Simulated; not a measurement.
Input (CCSD(T)/6-31G):

Input:
```yaml
crystal:
  periodic: [false, false, false]
  atoms:
    - {symbol: C, position_ang: [-1.76440130, -0.62213461, 0.37130886]}
    - {symbol: C, position_ang: [-1.65592780, 0.84385989, -0.06513555]}
    - {symbol: C, position_ang: [-0.33489093, 1.15897318, -0.67891368]}
    - {symbol: C, position_ang: [0.80316978, 0.23909655, -0.58624387]}
    - {symbol: C, position_ang: [0.43655998, -1.26315168, -0.67221980]}
    - {symbol: C, position_ang: [-1.07467589, -1.51851377, -0.65373015]}
    - {symbol: S, position_ang: [1.79629779, 0.64580341, 0.99258836]}
    - {symbol: H, position_ang: [-1.29080527, -0.76238842, 1.34813231]}
    - {symbol: H, position_ang: [-2.81322910, -0.89807796, 0.49325618]}
    - {symbol: H, position_ang: [-2.44775382, 1.06646628, -0.79294487]}
    - {symbol: H, position_ang: [-1.85826377, 1.51349972, 0.78259476]}
    - {symbol: H, position_ang: [-0.14558792, 2.17218994, -1.01006565]}
    - {symbol: H, position_ang: [1.55437611, 0.48966328, -1.33446207]}
    - {symbol: H, position_ang: [0.86911505, -1.67657090, -1.58587292]}
    - {symbol: H, position_ang: [0.90421546, -1.79334356, 0.15699714]}
    - {symbol: H, position_ang: [-1.50182536, -1.31749170, -1.64141066]}
    - {symbol: H, position_ang: [-1.26051188, -2.57308906, -0.44013914]}
    - {symbol: H, position_ang: [0.79050310, 0.41751063, 1.85210599]}
basis:
  gaussian:
    orbitals: 6-31G
magnetization: {spin_polarized: true, initial_magnetization: 1}
correlation: {method: ccsd_t, electrons: outside_noble_gas}
```

End of the output:

```
integrals: 0.21 GiB planned
1254 factors; integrals over basis functions are off by at most 2.7e-4 eV
0.64 GiB of device memory are held for the factors and their scratch space
mean field: 0.50 GiB planned
mean field evaluation 1: about -17165.7669 eV, gradient 2.1e1 eV
mean field evaluation 2: about -17165.7649 eV, gradient 2.1e1 eV
mean field evaluation 4: about -17168.9344 eV, gradient 2.7e0 eV
mean field evaluation 8: about -17169.0214 eV, gradient 9.5e-4 eV
mean field evaluation 16: about -17168.9399 eV, gradient 2.7e0 eV
mean field evaluation 32: about -17169.0208 eV, gradient 5.3e-5 eV
mean field -17169.02078295 eV, -630.9498761931 hartree, gradient 1.4e-6 eV, S^2 0.775774; 1 other end points of the search recorded, 0 dependent functions left out
11 core orbitals not correlated
reference -17169.02078295 eV, -630.9498761931 hartree; 21, 20 occupied and 57, 58 virtual orbitals, 1254 factors
second order -15.68250031 eV of doubles, -0.00000000 eV of singles
coupled cluster: 1.30 GiB planned
cycle   1  -17.01179355 eV  change    -1.3e0 eV  update   9.9e-2
cycle   2  -17.66024064 eV  change   -6.5e-1 eV  update   3.6e-2
cycle   3  -17.77861398 eV  change   -1.2e-1 eV  update   1.4e-2
cycle   4  -17.78611880 eV  change   -7.5e-3 eV  update   5.5e-3
cycle   5  -17.78677800 eV  change   -6.6e-4 eV  update   2.6e-3
cycle   6  -17.78649276 eV  change    2.9e-4 eV  update   1.1e-3
cycle   7  -17.78646098 eV  change    3.2e-5 eV  update   5.3e-4
cycle   8  -17.78651387 eV  change   -5.3e-5 eV  update   2.0e-4
cycle   9  -17.78651865 eV  change   -4.8e-6 eV  update   8.6e-5
cycle  10  -17.78651706 eV  change    1.6e-6 eV  update   3.1e-5
perturbative correction -0.46401479 eV, -0.0170522291 hartree
Total energy: -17187.27131480 eV, -631.6205708680 hartree
```

It need not be the lowest isomer of its formula.
